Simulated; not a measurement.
Reaction (substitution at a C–Si bond): `OCC[SiH2]Cl` + CH₃OH → `COCCO` + `[SiH3]Cl`

Program: an electronic-structure code. Geometries: PBE0-D4/def2-TZVP. ΔE: electronic, gas phase. CCSD(T)/CBS adds triple-zeta CCSD(T) − MP2 to the extrapolated MP2 energy (def2 sets, frozen cores). This one scheme is used for every species. Functionals use def2-TZVPP. One conformer a species, not always the lowest.

| level | ΔE (eV) |
| --- | --- |
| r2SCAN-D4 | 0.61 |
| ωB97X-V | 0.57 |
| PBE | 0.61 |
| HF/def2-TZVPP | 0.47 |
| MP2/def2-TZVPP | 0.66 |
| SCS-MP2/def2-TZVPP | 0.60 |
| HF/def2-QZVPP | 0.47 |
| CCSD/CBS(def2) | 0.64 |

Q: What does CCSD(T)/CBS give? (Best estimate.)

A: Computed: +0.65 eV. The listed levels differ from it by -0.04, -0.08, -0.04, -0.18, 0.01, -0.05, -0.18, -0.01 eV.

Largest T1 diagnostic among the species: 0.010.

The D4 term adds +0.04 eV with B3LYP and +0.02 eV with PBE0; it sums over pairs of atoms, weighted by their polarisabilities, and B3LYP, whose exchange is more repulsive, gets the larger term. In def2-TZVPP, CCSD(T) changes the Hartree–Fock value by +0.13 eV (the triples alone add +0.01 eV) and MP2 changes it by +0.20 eV.

B3LYP here is the variant with VWN-RPA as its local correlation; programs differ in this.

CCSD(T)/CBS has its own doubt, a few kJ/mol and more with outer-core shells, so smaller differences from it don't rank the levels.

Wall-clock times of runs on species here (5 to 13 atoms): PBE0-D4/def2-TZVPP single point (4 runs), 1.1 to 4.1 s each on 2 to 4 threads; CCSD(T)/def2-QZVPP single point (2 runs), 24 to 87 s each on 2 threads. They ran on AMD EPYC 7R13 or Arm Neoverse V1 (where recorded). Some hosts were shared, and the program was a development build.
